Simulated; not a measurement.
A set of 12 reactions (ligand exchange), with CCSD(T)/CBS values in kJ/mol:

```
                                                                        reaction      ΔE
                                     `CS[SiH2]BCl` + `BO` → `BO[SiH2]SC` + `BCl`  -108.7
                 `FB([SiH3])[SeH]` + `OCS[SiH3]` → `[SiH3]OCS[SiH3]` + `FB[SeH]`  -101.2
                   `C#[C][Al]([NH2])[NH2]` + H–F → `[NH2][Al]([NH2])[F]` + `C#C`  -118.2
                                `[CH3][Mg][NH2]` + CH₃OH → `C[O][Mg][NH2]` + CH₄  -135.1
   `F[SiH](Cl)[NH][GeH2][Cl]` + `C[SeH]` → `C[Se][SiH](F)Cl` + `[NH2][GeH2][Cl]`    15.5
`O[CH]([SiH3])[GeH3]` + `CC(=N)[SiH3]` → `C/C([SiH3])=N\[SiH3]` + `O[CH2][GeH3]`   -34.0
                                 `[CH3][Mg][NH2]` + NH₃ → `[NH2][Mg][NH2]` + CH₄   -72.4
      `[OH][GeH2][C]1=CN1` + `N[SiH](O)F` → `[OH][GeH2][NH][SiH](O)F` + `C1=CN1`   -19.1
                               `CBS[SiH3]` + `N[SiH3]` → `[SiH3]N[SiH3]` + `CBS`    -4.1
                        `BB[SiH3]` + `[OH][Ge][Cl]` → `[SiH3][O][Ge][Cl]` + `BB`   -99.6
                       `C=C[SiH2]O[SiH](F)F` + H–F → `F[SiH2]O[SiH](F)F` + `C=C`  -141.8
                     `[NH2][Al]([NH2])[NH2]` + H–F → `[NH2][Al]([NH2])[F]` + NH₃  -106.8
```

Gas-phase electronic energies from the program, PBE0-D4/def2-TZVP geometries. CCSD(T)/CBS adds triple-zeta CCSD(T) − MP2 to the extrapolated MP2 energy (def2 sets, frozen cores). This one scheme is used for every species. Functionals use def2-TZVPP. B3LYP here is the variant with VWN-RPA as its local correlation; programs differ in this. For Ge, Mg, Se outer-core shells are correlated without core-valence functions, which leaves a few kJ/mol of doubt a bond. Scalar relativity is left out up to krypton. One conformer a species, not always the lowest.

Problem. Give the mean, mean absolute and largest difference (level minus CCSD(T)/CBS, kJ/mol) for: r2SCAN-D4, PBE0-D4, B3LYP-D4, ωB97X-V, B2PLYP, PBE, B3LYP, HF/def2-TZVPP, MP2/def2-TZVPP, SCS-MP2/def2-TZVPP, CCSD(T)/def2-TZVPP, HF/def2-QZVPP, SCS-MP2/def2-QZVPP, MP2/CBS(def2). (Estimate.)

Solution. The calculation gave: 
```csv
level,mean,mean absolute,largest
r2SCAN-D4,0.1,4.8,12.0
PBE0-D4,5.9,7.2,18.3
B3LYP-D4,-2.3,2.5,-8.1
ωB97X-V,-1.1,2.2,-4.2
B2PLYP,-4.1,5.0,-10.4
PBE,8.2,11.1,31.4
B3LYP,-3.4,5.7,-13.9
HF/def2-TZVPP,-13.5,16.4,-28.5
MP2/def2-TZVPP,-2.6,3.7,-9.2
SCS-MP2/def2-TZVPP,-5.1,6.5,-12.4
CCSD(T)/def2-TZVPP,0.0,1.5,5.9
HF/def2-QZVPP,-14.7,17.8,-31.0
SCS-MP2/def2-QZVPP,-5.4,6.5,-13.0
MP2/CBS(def2),-2.6,3.9,-8.4
```

The largest T1 diagnostic in the set is 0.015, for `BB[SiH3]` (customary mark 0.02).

CCSD(T)/CBS is a level of theory with its own doubt, and the functionals carry their triple-zeta basis error, so these figures describe this set and don't rank the functionals.

Wall times of runs on species here (2 to 14 atoms): PBE0-D4/def2-TZVPP single point (42 runs), 0.15 to 7 s each on 2 to 4 threads, plus one NVIDIA H100 GPU for 3 of the runs; r2SCAN-D4/def2-TZVPP single point (42 runs), 0.5 to 10 s each on 2 to 4 threads, plus one NVIDIA H100 GPU for 3 of the runs; wB97X-V/def2-TZVPP single point (42 runs), 0.4 to 16 s each on 2 to 4 threads, plus one NVIDIA H100 GPU for 3 of the runs; MP2/def2-QZVPP single point (29 runs), 3.2 to 49 s each on 2 to 4 threads, plus one NVIDIA H100 GPU for 3 of the runs; PBE0-D4/def2-TZVP relaxation (42 runs), 0.76 s to 2.2 min each on 2 to 4 threads, plus one NVIDIA H100 GPU for 3 of the runs; PBE0-D4/def2-TZVP vibrational analysis (33 runs), 1.2 s to 5.1 min each on 2 to 4 threads. They ran on various AMD EPYC, Arm Neoverse and Intel Xeon processors (where recorded). Some hosts and some GPUs were shared, and the program was a development build.
